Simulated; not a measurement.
Reactions of C2H8AlFSi, SMILES `[CH3][AlH][CH2][SiH2]F`.

Program: an electronic-structure code. Geometries: PBE0-D4/def2-TZVP. ΔE: electronic, gas phase. CCSD(T)/CBS adds triple-zeta CCSD(T) − MP2 to the extrapolated MP2 energy (def2 sets, frozen cores). This one scheme is used for every species. Functionals use def2-TZVPP. Elements past krypton have def2 core potentials. For I, Te outer-core shells are correlated without core-valence functions, which leaves a few kJ/mol of doubt a bond. Each species was taken in one conformer, which may not be the lowest. Close contacts that the SMILES don't draw, and that count in the energies: S···Al 2.50 Å in `[CH3][AlH][CH2]S`; Te···Al 2.86 Å in `[CH3][AlH][CH2][TeH]`.

| reaction | CCSD(T)/CBS(def2) (kcal/mol) |
| --- | --- |
| `[CH3][AlH][CH2][SiH2]F` + H₂S → `[CH3][AlH][CH2]S` + `F[SiH3]` | 14.6 |
| `[CH3][AlH][CH2][SiH2]F` + `O[SiH3]` → `F[SiH2]O[SiH3]` + `[CH3][AlH][CH3]` | ? |
| `[CH3][AlH][CH2][SiH2]F` + `NBO` → `NBO[SiH2]F` + `[CH3][AlH][CH3]` | ? |
| `[CH3][AlH][CH2][SiH2]F` + `CBO` → `CBO[SiH2]F` + `[CH3][AlH][CH3]` | -19.2 |
| `[CH3][AlH][CH2][SiH2]F` + `NBO` → `NBOC[SiH2]F` + `[CH3][AlH2]` | ? |
| `[CH3][AlH][CH2][SiH2]F` + `N[Si](F)(Cl)Cl` → `F[SiH2]N[Si](F)(Cl)Cl` + `[CH3][AlH][CH3]` | -11.7 |
| `[CH3][AlH][CH2][SiH2]F` + `O[SiH](F)S` → `CS[SiH](O)F` + `F[SiH2][CH2][AlH2]` | 14.0 |
| `[CH3][AlH][CH2][SiH2]F` + HI → `[CH3][AlH][I]` + `C[SiH2]F` | -36.0 |
| `[CH3][AlH][CH2][SiH2]F` + `N[SiH](O)O` → `O[SiH](O)N[SiH2]F` + `[CH3][AlH][CH3]` | -13.3 |
| `[CH3][AlH][CH2][SiH2]F` + H₂Te → `[CH3][AlH][CH2][TeH]` + `F[SiH3]` | 6.5 |

Problem. Fill in the missing values. (Best estimate.)

Solution. Computed: `[CH3][AlH][CH2][SiH2]F` + `O[SiH3]` → `F[SiH2]O[SiH3]` + `[CH3][AlH][CH3]`: -25.4 kcal/mol; `[CH3][AlH][CH2][SiH2]F` + `NBO` → `NBO[SiH2]F` + `[CH3][AlH][CH3]`: -21.6 kcal/mol; `[CH3][AlH][CH2][SiH2]F` + `NBO` → `NBOC[SiH2]F` + `[CH3][AlH2]`: +33.0 kcal/mol.

Largest T1 diagnostic: 0.012, for `CBO`.

Wall-clock times of runs on species here (2 to 13 atoms): PBE0-D4/def2-TZVPP single point (25 runs), 0.25 to 14 s each on 2 to 4 threads, plus one NVIDIA H100 GPU for 2 of the runs; PBE0-D4/def2-TZVP vibrational analysis (18 runs), 1.5 s to 3.6 min each on 2 to 4 threads, plus one NVIDIA H100 GPU for one of the runs. They ran on various AMD EPYC and Arm Neoverse processors (where recorded). Some hosts and some GPUs were shared with other jobs. The program was a development build.
